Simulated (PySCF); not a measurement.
PySCF input (MN15/def2-TZVPD):

```python
from pyscf import gto, scf, dft

mol = gto.M(
    atom='''
    Ge   -0.00000000   -0.00000000   -1.50938001
    I     0.00000000    0.00000000    0.91132378
    ''',
    basis='def2-tzvpd',
    ecp='def2-tzvp',
    charge=1,
    spin=0,
    verbose=4,
)

mf = dft.RKS(mol, xc='mn15').density_fit(auxbasis='def2-universal-jkfit')
mf.grids.level = 4
mf.conv_tol = 1e-9
mf.max_cycle = 100
mf.max_memory = 1500
mf.kernel()
if not mf.converged:
    mf = mf.newton()
    mf.kernel(mf.make_rdm1())
mf.analyze()
```

End of the output:

```
Extra cycle  E= -2374.03996902643  delta_E= 8.19e-12  |g|= 6.42e-06  |ddm|= 1.52e-05
converged SCF energy = -2374.03996902643
**** SCF Summaries ****
Total Energy =                       -2374.039969026433027
Nuclear Repulsion Energy =             174.883755081822756
One-electron Energy =                -3744.648929100665555
Two-electron Energy =                 1195.725204992409999
Two-electron Coulomb Energy =         1296.125988789131043
DFT Exchange-Correlation Energy =     -100.400783796721157
HOMO-LUMO gap [eV] =                     6.021235896979478
**** MO energy ****
MO #1   energy= -396.511594463878  occ= 2
MO #2   energy= -49.035271840331   occ= 2
MO #3   energy= -44.3017153721871  occ= 2
MO #4   energy= -44.301715372187   occ= 2
MO #5   energy= -44.2980056272412  occ= 2
MO #6   energy= -6.80742187271218  occ= 2
MO #7   energy= -6.24143993511979  occ= 2
MO #8   energy= -4.94417729014031  occ= 2
MO #9   energy= -4.94083717344625  occ= 2
MO #10  energy= -4.94083717344612  occ= 2
MO #11  energy= -4.63860356950476  occ= 2
MO #12  energy= -4.63860356950469  occ= 2
MO #13  energy= -4.6303666758411   occ= 2
MO #14  energy= -2.16810916308878  occ= 2
MO #15  energy= -2.16634233695578  occ= 2
MO #16  energy= -2.16634233695574  occ= 2
MO #17  energy= -2.16347710412096  occ= 2
MO #18  energy= -2.16347613145114  occ= 2
MO #19  energy= -1.58785560701682  occ= 2
MO #20  energy= -1.58785249443426  occ= 2
MO #21  energy= -1.58166948649152  occ= 2
MO #22  energy= -1.58166948649138  occ= 2
MO #23  energy= -1.58052620923551  occ= 2
MO #24  energy= -0.986569573800836 occ= 2
MO #25  energy= -0.749915117537782 occ= 2
MO #26  energy= -0.549542660316924 occ= 2
MO #27  energy= -0.540333597666067 occ= 2
MO #28  energy= -0.540333597665871 occ= 2
MO #29  energy= -0.319057257954474 occ= 0
MO #30  energy= -0.319057257954468 occ= 0
MO #31  energy= -0.205348104117561 occ= 0
MO #32  energy= -0.120711680213125 occ= 0
MO #33  energy= -0.0744600302232721 occ= 0
MO #34  energy= -0.0744584662684772 occ= 0
MO #35  energy= -0.0629640024580904 occ= 0
MO #36  energy= -0.0629640024580514 occ= 0
MO #37  energy= -0.0568807118883565 occ= 0
MO #38  energy= -0.0372531516978893 occ= 0
MO #39  energy= -0.0372531516978726 occ= 0
MO #40  energy= -0.0337835786013117 occ= 0
MO #41  energy= 0.0154237156904977 occ= 0
MO #42  energy= 0.0154297497133236 occ= 0
MO #43  energy= 0.0175916223073253 occ= 0
MO #44  energy= 0.0175916223073666 occ= 0
MO #45  energy= 0.0220045000041293 occ= 0
MO #46  energy= 0.0650494500641763 occ= 0
MO #47  energy= 0.111616860594914  occ= 0
MO #48  energy= 0.111616860595015  occ= 0
MO #49  energy= 0.137355783680058  occ= 0
MO #50  energy= 0.160071063584923  occ= 0
MO #51  energy= 0.1600838633504    occ= 0
MO #52  energy= 0.167074601616012  occ= 0
MO #53  energy= 0.167074601616058  occ= 0
MO #54  energy= 0.213569286806425  occ= 0
MO #55  energy= 0.24282853388638   occ= 0
MO #56  energy= 0.242832728433376  occ= 0
MO #57  energy= 0.248788310232861  occ= 0
MO #58  energy= 0.248788310232925  occ= 0
MO #59  energy= 0.274383904984985  occ= 0
MO #60  energy= 0.304507160999727  occ= 0
MO #61  energy= 0.304507160999914  occ= 0
MO #62  energy= 0.353531809655043  occ= 0
MO #63  energy= 0.3746292676913    occ= 0
MO #64  energy= 0.600584086021697  occ= 0
MO #65  energy= 0.600584086021803  occ= 0
MO #66  energy= 0.605462870939559  occ= 0
MO #67  energy= 0.605463592155886  occ= 0
MO #68  energy= 0.606372958102244  occ= 0
MO #69  energy= 0.642391305913198  occ= 0
MO #70  energy= 0.642391305913336  occ= 0
MO #71  energy= 0.660800763769502  occ= 0
MO #72  energy= 0.804880077056039  occ= 0
MO #73  energy= 0.804880077056094  occ= 0
MO #74  energy= 0.81857240726505   occ= 0
MO #75  energy= 0.818579713483672  occ= 0
MO #76  energy= 0.844183196878748  occ= 0
MO #77  energy= 0.8441831968789    occ= 0
MO #78  energy= 0.87230547687394   occ= 0
MO #79  energy= 0.872306305043134  occ= 0
MO #80  energy= 0.94624054160272   occ= 0
MO #81  energy= 0.99738514691271   occ= 0
MO #82  energy= 0.997385146912757  occ= 0
MO #83  energy= 1.10465380092892   occ= 0
MO #84  energy= 1.13731825349318   occ= 0
MO #85  energy= 1.1373182534932    occ= 0
MO #86  energy= 1.23926150663744   occ= 0
MO #87  energy= 1.26921367924584   occ= 0
MO #88  energy= 1.26921705175853   occ= 0
MO #89  energy= 1.27291049118298   occ= 0
MO #90  energy= 1.27291049118304   occ= 0
MO #91  energy= 1.43570744715679   occ= 0
MO #92  energy= 2.42024904589731   occ= 0
MO #93  energy= 2.42024904589746   occ= 0
MO #94  energy= 2.42459424412881   occ= 0
MO #95  energy= 2.42461258065186   occ= 0
MO #96  energy= 2.5074535534388    occ= 0
MO #97  energy= 2.7521153503877    occ= 0
MO #98  energy= 2.75211535038791   occ= 0
MO #99  energy= 2.76459007207618   occ= 0
MO #100 energy= 2.76459337278467   occ= 0
MO #101 energy= 2.86771531213934   occ= 0
MO #102 energy= 2.86771531213939   occ= 0
MO #103 energy= 2.88699392477041   occ= 0
MO #104 energy= 3.4094468621178    occ= 0
MO #105 energy= 3.40944686211795   occ= 0
MO #106 energy= 3.85405091255927   occ= 0
MO #107 energy= 3.93609614572428   occ= 0
MO #108 energy= 4.8139324430401    occ= 0
MO #109 energy= 33.5517511216911   occ= 0
MO #110 energy= 33.5517511216911   occ= 0
MO #111 energy= 33.6711440024271   occ= 0
MO #112 energy= 41.5582012264745   occ= 0
MO #113 energy= 118.094692524753   occ= 0

WARN: Weak orthogonality for localized orbitals 1.2594730431217216e-09

 ** Mulliken pop on meta-lowdin orthogonal AOs  **
 ** Mulliken pop  **
pop of  0 Ge 1s           1.99997
pop of  0 Ge 2s           1.99934
pop of  0 Ge 3s           1.99654
pop of  0 Ge 4s           1.98121
pop of  0 Ge 5s           0.04517
pop of  0 Ge 6s           0.00613
pop of  0 Ge 7s           0.01241
pop of  0 Ge 2px          1.99996
pop of  0 Ge 2py          1.99996
pop of  0 Ge 2pz          1.99996
pop of  0 Ge 3px          1.99948
pop of  0 Ge 3py          1.99948
pop of  0 Ge 3pz          1.99945
pop of  0 Ge 4px          0.44180
pop of  0 Ge 4py          0.44180
pop of  0 Ge 4pz          1.14521
pop of  0 Ge 5px          0.01471
pop of  0 Ge 5py          0.01471
pop of  0 Ge 5pz          0.01996
pop of  0 Ge 6px          0.00199
pop of  0 Ge 6py          0.00199
pop of  0 Ge 6pz          0.00412
pop of  0 Ge 3dxy         1.99980
pop of  0 Ge 3dyz         1.99975
pop of  0 Ge 3dz^2        1.99961
pop of  0 Ge 3dxz         1.99975
pop of  0 Ge 3dx2-y2      1.99980
pop of  0 Ge 4dxy         0.00011
pop of  0 Ge 4dyz         0.02752
pop of  0 Ge 4dz^2        0.05616
pop of  0 Ge 4dxz         0.02752
pop of  0 Ge 4dx2-y2      0.00011
pop of  0 Ge 5dxy         0.00006
pop of  0 Ge 5dyz         0.07364
pop of  0 Ge 5dz^2        0.07641
pop of  0 Ge 5dxz         0.07364
pop of  0 Ge 5dx2-y2      0.00046
pop of  0 Ge 6dxy         0.00002
pop of  0 Ge 6dyz         0.04377
pop of  0 Ge 6dz^2        0.01456
pop of  0 Ge 6dxz         0.04377
pop of  0 Ge 6dx2-y2      0.00009
pop of  0 Ge 7dxy         0.00003
pop of  0 Ge 7dyz         0.03251
pop of  0 Ge 7dz^2        0.01133
pop of  0 Ge 7dxz         0.03251
pop of  0 Ge 7dx2-y2      0.00113
pop of  0 Ge 4f-3         0.00000
pop of  0 Ge 4f-2         0.00001
pop of  0 Ge 4f-1         0.01645
pop of  0 Ge 4f+0         0.02789
pop of  0 Ge 4f+1         0.01645
pop of  0 Ge 4f+2         0.00001
pop of  0 Ge 4f+3         0.00000
pop of  1 I 4s            1.77217
pop of  1 I 5s            1.91759
pop of  1 I 6s            0.06942
pop of  1 I 7s            0.03197
pop of  1 I 8s            0.01881
pop of  1 I 9s            0.00026
pop of  1 I 10s           0.10553
pop of  1 I 4px           0.02187
pop of  1 I 4py           0.33061
pop of  1 I 4pz           0.33061
pop of  1 I 5px           1.62075
pop of  1 I 5py           1.69102
pop of  1 I 5pz           1.69102
pop of  1 I 6px           0.18060
pop of  1 I 6py           1.30065
pop of  1 I 6pz           1.30065
pop of  1 I 7px           0.56257
pop of  1 I 7py           0.02248
pop of  1 I 7pz           0.02248
pop of  1 I 8px           0.15822
pop of  1 I 8py           0.00571
pop of  1 I 8pz           0.00571
pop of  1 I 9px           0.12695
pop of  1 I 9py           0.00081
pop of  1 I 9pz           0.00081
pop of  1 I 4dxy          1.39193
pop of  1 I 4dyz          1.39267
pop of  1 I 4dz^2         1.39193
pop of  1 I 4dxz          1.39261
pop of  1 I 4dx2-y2       1.99617
pop of  1 I 5dxy          0.23938
pop of  1 I 5dyz          0.23977
pop of  1 I 5dz^2         0.23938
pop of  1 I 5dxz          0.25272
pop of  1 I 5dx2-y2       0.00171
pop of  1 I 6dxy          0.17933
pop of  1 I 6dyz          0.18614
pop of  1 I 6dz^2         0.17933
pop of  1 I 6dxz          0.18425
pop of  1 I 6dx2-y2       0.00200
pop of  1 I 7dxy          0.18636
pop of  1 I 7dyz          0.19804
pop of  1 I 7dz^2         0.18636
pop of  1 I 7dxz          0.16883
pop of  1 I 7dx2-y2       0.00010
pop of  1 I 4f-3          0.00000
pop of  1 I 4f-2          0.00000
pop of  1 I 4f-1          0.00011
pop of  1 I 4f+0          0.00010
pop of  1 I 4f+1          0.00011
pop of  1 I 4f+2          0.00000
pop of  1 I 4f+3          0.00000
pop of  1 I 5f-3          0.00000
pop of  1 I 5f-2          0.00000
pop of  1 I 5f-1          0.00004
pop of  1 I 5f+0          0.00110
pop of  1 I 5f+1          0.00004
pop of  1 I 5f+2          0.00000
pop of  1 I 5f+3          0.00000
 ** Mulliken atomic charges  **
charge of    0Ge =     -0.70023
charge of    1I =      1.70023

WARN: System has nonzero charge 1; the dipole moment is origin-dependent.
Location of origin: [0. 0. 0.]

Dipole moment(X, Y, Z, Debye):  0.00000, -0.00000, -3.36771
```

The meta-Löwdin populations and charges printed here (Ge −0.70, I +1.70) are an artefact of the orthogonalised orbitals on iodine, which carries an ECP, and do not describe the bonding in GeI⁺: iodine's px and py populations differ although the molecule lies along z, and its filled 4p and 4d shells come out partly empty. Plain Mulliken analysis of the same density gives Ge +0.67 and I +0.33. The total energy, orbital energies and dipole do not depend on the population analysis.
